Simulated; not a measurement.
Nudged elastic band run: CH2FOSi, charge -1

input.yaml

```yaml
crystal:
  periodic: [false, false, false]
  atoms:
    - { symbol: C, position_ang: [-1.001428, 0.852654, -1.008675] }
    - { symbol: Si, position_ang: [-0.173152, -0.362559, -0.173278] }
    - { symbol: O, position_ang: [1.029227, -0.639087, 1.035833] }
    - { symbol: F, position_ang: [-0.469684, -1.969352, -0.469013] }
    - { symbol: H, position_ang: [-0.703641, 1.882426, -0.710999] }
    - { symbol: H, position_ang: [1.318668, 0.235907, 1.326132] }
total_charge: -1
basis:
  gaussian: { orbitals: def2-SVP }
hamiltonian:
  xc: b3lyp
  dispersion: d4
neb:
  order_check: false
  images: 7
  f_tol: 0.03
  max_iterations: 60
  initial_path: idpp
  optimiser: fire
  climbing: true
  final_atoms:
    - { symbol: C, position_ang: [-1.11568227, 0.86516735, -1.12319843] }
    - { symbol: Si, position_ang: [-0.12903542, -0.08342338, -0.12984729] }
    - { symbol: O, position_ang: [1.0874006, -0.0341682, 1.09323574] }
    - { symbol: F, position_ang: [-0.20845228, -1.76034151, -0.20639082] }
    - { symbol: H, position_ang: [-0.95675474, 1.95476167, -0.96603578] }
    - { symbol: H, position_ang: [1.32251411, -0.94200693, 1.33223658] }
```

Run as:

```bash
$ dft run input.yaml --threads 1 --pin off --max-ram 2048MiB --backend cpu --events-out ev --progress --plain --runs-dir out
```

Output, in part (warnings, iteration lines, the closing report on the highest movable image, with atoms numbered from 0):

```
NEB end point (image 0): max|allowed force component| = 6.343e-3 eV/Å (the criterion of neb.relax_end_points is 1.000e-2)
NEB end point (image 8): max|allowed force component| = 4.956e-3 eV/Å (the criterion of neb.relax_end_points is 1.000e-2)
NEB iter   1: max|band force component| = 1.102e0 eV/Å  barrier→ = 0.2122 eV  barrier← = 0.1578 eV  Δτ_max = 0.0159 Å  (251 SCF iters)
NEB iter   2: max|band force component| = 4.705e-1 eV/Å  barrier→ = 0.1963 eV  barrier← = 0.1419 eV  CI = image 4  Δτ_max = 0.0186 Å  (194 SCF iters)
NEB iter   3: max|band force component| = 5.846e-1 eV/Å  barrier→ = 0.1825 eV  barrier← = 0.1281 eV  CI = image 4  Δτ_max = 0.0095 Å  (194 SCF iters)
NEB iter   4: max|band force component| = 2.744e-1 eV/Å  barrier→ = 0.1740 eV  barrier← = 0.1196 eV  CI = image 4  Δτ_max = 0.0052 Å  (187 SCF iters)
NEB iter   5: max|band force component| = 2.523e-1 eV/Å  barrier→ = 0.1696 eV  barrier← = 0.1152 eV  CI = image 4  Δτ_max = 0.0096 Å  (185 SCF iters)
NEB iter   6: max|band force component| = 2.342e-1 eV/Å  barrier→ = 0.1626 eV  barrier← = 0.1082 eV  CI = image 4  Δτ_max = 0.0133 Å  (190 SCF iters)
NEB iter   7: max|band force component| = 2.042e-1 eV/Å  barrier→ = 0.1545 eV  barrier← = 0.1001 eV  CI = image 4  Δτ_max = 0.0171 Å  (188 SCF iters)
NEB iter   8: max|band force component| = 1.647e-1 eV/Å  barrier→ = 0.1473 eV  barrier← = 0.0929 eV  CI = image 4  Δτ_max = 0.0201 Å  (189 SCF iters)
NEB iter   9: max|band force component| = 1.651e-1 eV/Å  barrier→ = 0.1420 eV  barrier← = 0.0876 eV  CI = image 4  Δτ_max = 0.0026 Å  (189 SCF iters)
NEB iter  10: max|band force component| = 1.478e-1 eV/Å  barrier→ = 0.1412 eV  barrier← = 0.0868 eV  CI = image 4  Δτ_max = 0.0051 Å  (167 SCF iters)
NEB iter  11: max|band force component| = 1.267e-1 eV/Å  barrier→ = 0.1397 eV  barrier← = 0.0853 eV  CI = image 4  Δτ_max = 0.0073 Å  (175 SCF iters)
NEB iter  12: max|band force component| = 1.114e-1 eV/Å  barrier→ = 0.1377 eV  barrier← = 0.0833 eV  CI = image 4  Δτ_max = 0.0093 Å  (176 SCF iters)
NEB iter  13: max|band force component| = 9.607e-2 eV/Å  barrier→ = 0.1354 eV  barrier← = 0.0810 eV  CI = image 4  Δτ_max = 0.0110 Å  (185 SCF iters)
NEB iter  14: max|band force component| = 8.403e-2 eV/Å  barrier→ = 0.1331 eV  barrier← = 0.0787 eV  CI = image 4  Δτ_max = 0.0123 Å  (185 SCF iters)
NEB iter  15: max|band force component| = 8.055e-2 eV/Å  barrier→ = 0.1307 eV  barrier← = 0.0763 eV  CI = image 4  Δτ_max = 0.0147 Å  (190 SCF iters)
NEB iter  16: max|band force component| = 1.007e-1 eV/Å  barrier→ = 0.1283 eV  barrier← = 0.0739 eV  CI = image 4  Δτ_max = 0.0169 Å  (184 SCF iters)
NEB iter  17: max|band force component| = 1.097e-1 eV/Å  barrier→ = 0.1261 eV  barrier← = 0.0717 eV  CI = image 4  Δτ_max = 0.0189 Å  (186 SCF iters)
NEB iter  18: max|band force component| = 1.971e-1 eV/Å  barrier→ = 0.1243 eV  barrier← = 0.0699 eV  CI = image 4  Δτ_max = 0.0196 Å  (184 SCF iters)
NEB iter  19: max|band force component| = 4.082e-1 eV/Å  barrier→ = 0.1233 eV  barrier← = 0.0689 eV  CI = image 4  Δτ_max = 0.0038 Å  (187 SCF iters)
NEB iter  20: max|band force component| = 9.609e-2 eV/Å  barrier→ = 0.1232 eV  barrier← = 0.0688 eV  CI = image 4  Δτ_max = 0.0046 Å  (154 SCF iters)
NEB iter  21: max|band force component| = 3.287e-1 eV/Å  barrier→ = 0.1232 eV  barrier← = 0.0688 eV  CI = image 4  Δτ_max = 0.0007 Å  (160 SCF iters)
NEB iter  22: max|band force component| = 2.626e-1 eV/Å  barrier→ = 0.1232 eV  barrier← = 0.0688 eV  CI = image 4  Δτ_max = 0.0013 Å  (135 SCF iters)
NEB iter  23: max|band force component| = 1.454e-1 eV/Å  barrier→ = 0.1232 eV  barrier← = 0.0688 eV  CI = image 4  Δτ_max = 0.0016 Å  (140 SCF iters)
NEB iter  24: max|band force component| = 3.057e-2 eV/Å  barrier→ = 0.1232 eV  barrier← = 0.0688 eV  CI = image 4  Δτ_max = 0.0001 Å  (146 SCF iters)
NEB iter  25: max|band force component| = 3.051e-2 eV/Å  barrier→ = 0.1232 eV  barrier← = 0.0688 eV  CI = image 4  Δτ_max = 0.0002 Å  (131 SCF iters)
NEB iter  26: max|band force component| = 3.038e-2 eV/Å  barrier→ = 0.1232 eV  barrier← = 0.0688 eV  CI = image 4  Δτ_max = 0.0003 Å  (132 SCF iters)
NEB iter  27: max|band force component| = 3.017e-2 eV/Å  barrier→ = 0.1232 eV  barrier← = 0.0688 eV  CI = image 4  Δτ_max = 0.0003 Å  (132 SCF iters)
NEB iter  28: max|band force component| = 2.988e-2 eV/Å  barrier→ = 0.1232 eV  barrier← = 0.0688 eV  CI = image 4  Δτ_max = 0.0000 Å  (340 SCF iters)
Total energy: -13704.40710961 eV, -503.6276720972 hartree
Atom 0 at    -1.149836     0.842968    -0.999156 Å, force     0.004427     0.002101    -0.000218 eV/Å
Atom 1 at    -0.146492    -0.269143    -0.194381 Å, force    -0.002802    -0.005164    -0.000516 eV/Å
Atom 2 at     1.366879    -0.363990     0.641104 Å, force     0.001625     0.014941    -0.009321 eV/Å
Atom 3 at    -0.640536    -1.853350    -0.002546 Å, force     0.003370    -0.006624     0.010828 eV/Å
Atom 4 at    -0.659273     1.844409    -1.028553 Å, force     0.007998     0.000641     0.007370 eV/Å
Atom 5 at     1.229248    -0.200906     1.583531 Å, force    -0.014618    -0.005893    -0.008143 eV/Å
Dipole moment:     0.668800    -0.403521     0.785142 e Å
```

It converged. Another band between the same ends (7 images) ends at a top of the same energy, where a vibrational analysis finds 1 clearly imaginary mode. Limits of this set-up: an anion without diffuse functions, the dipole of an ion depends on the origin.

Final band (atoms are numbered from 1 in the order of the input):

```csv
image,path coordinate (Å),energy (eV),dihedral F4–Si2–O3–H6 (°)
0,0.00,0.000,-180
1,0.25,0.022,-159
2,0.49,0.072,-135
3,0.74,0.112,-111
4,0.99,0.123,-87
5,1.27,0.108,-63
6,1.54,0.083,-40
7,1.80,0.062,-19
8,2.07,0.054,0
```

Run time: 4.1 min on 1 thread of Intel(R) Xeon(R) Platinum 8488C (Sapphire Rapids) (shared host), peak memory 0.14 GiB.
